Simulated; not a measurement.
The numbers below are computed, except where a source is named.
Co4+, 23 electrons, occupied as [Ar] 3d5.

Code: a radial shooting solver on a logarithmic mesh with Libxc functionals. Model: scalar-relativistic Kohn-Sham, PBE, spin-polarised, spherical densities, finite nucleus; open shells are filled with parallel spins first; Fermi nuclear charge, rms radius 3.7875 fm.

Energy parts (hartree):
total: -1389.12919
kinetic: 1407.23958
electron-nucleus: -3276.22530
Hartree: 537.73153
exchange-correlation: -57.87501

Orbitals (lengths in bohr, moments of r in powers of bohr; <r^-3> diverges for s and p1/2; r(max) is where P^2 peaks):
| orbital | occ. | eigenvalue (hartree) | <r^4> | r(max) | <r> | <r^-3> |
|---|---|---|---|---|---|---|
| 1s up | 1 | -281.3021 | 0.00004640 | 0.03678 | 0.05619 | - |
| 1s down | 1 | -281.3027 | 0.00004639 | 0.03678 | 0.05619 | - |
| 2s up | 1 | -35.38752 | 0.01039 | 0.2132 | 0.2557 | - |
| 2s down | 1 | -35.27164 | 0.01028 | 0.2130 | 0.2551 | - |
| 2p up | 3 | -30.62848 | 0.007886 | 0.1721 | 0.2253 | 547.9 |
| 2p down | 3 | -30.54107 | 0.007779 | 0.1719 | 0.2246 | 550.4 |
| 3s up | 1 | -6.06509 | 0.6966 | 0.6641 | 0.7589 | - |
| 3s down | 1 | -5.82039 | 0.7172 | 0.6655 | 0.7631 | - |
| 3p up | 3 | -4.69392 | 0.8984 | 0.6710 | 0.7894 | 73.59 |
| 3p down | 3 | -4.45376 | 0.9418 | 0.6733 | 0.7963 | 71.90 |
| 3d up | 5 | -2.50946 | 1.832 | 0.6371 | 0.8694 | 7.479 |
| 3d down | 0 | -2.27626 | 2.149 | 0.6462 | 0.8964 | 7.182 |
| 4s up | 0 | -1.69382 | 29.37 | 1.821 | 1.999 | - |
| 4s down | 0 | -1.59847 | 31.57 | 1.845 | 2.032 | - |
| 4p up | 0 | -1.36633 | 46.10 | 2.025 | 2.227 | 10.60 |

The highest occupied level is 3d up at -68.286 eV. The density falls to 0.001 e/bohr^3 at r = 2.47 bohr.

Run time: the run behind this took 0.16 s on one thread (processor not recorded).
